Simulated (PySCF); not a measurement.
C₃H₇O₂ (SMILES CC(O)C[O]), doublet, at a GFN2-xTB geometry.

The PySCF input:
```python
from pyscf import gto, scf, dft

mol = gto.M(
    atom='''
C     1.54142272    0.18311695    0.07975642
C     0.07138669    0.53451852   -0.14861004
O    -0.41703977    1.46322027    0.79751519
C    -0.80427176   -0.72431902   -0.02258355
O    -0.58733415   -1.69928917   -0.86014047
H     2.18285044    1.03527118   -0.13625431
H     1.69413775   -0.12110415    1.11339392
H     1.81031220   -0.64058882   -0.57574117
H    -0.04855535    0.93452005   -1.16902904
H     0.17392987    2.22374107    0.82017486
H    -0.74767697   -1.08961125    1.03606120
H    -1.88123248   -0.41357578   -0.03898029
''',
    basis='sto-3g',
    spin=1,
    verbose=4,
)

mf = dft.UKS(mol)
mf.xc = 'blyp'
mf.grids.atom_grid = (99, 590)
mf.grids.prune = None
mf.kernel()
```

Question: What does this run give for the Mulliken (on the basis functions themselves) charges in atom order, HOMO energy, total energy, <S^2>, nuclear repulsion energy?

Answer: 
```yaml
Mulliken (on the basis functions themselves) charges in atom order: C1 -0.24, C2 0.03, O3 -0.28, C4 -0.05, O5 -0.12, H6 0.07, H7 0.08, H8 0.08, H9 0.06, H10 0.19, H11 0.09, H12 0.09
HOMO energy: -1.83 eV
total_energy: -265.2107 Eh
"<S^2>": 0.752
nuclear_repulsion_energy: 185.0953 Eh
```

These values belong to the state on which the SCF converged, which isn't shown to be the lowest.
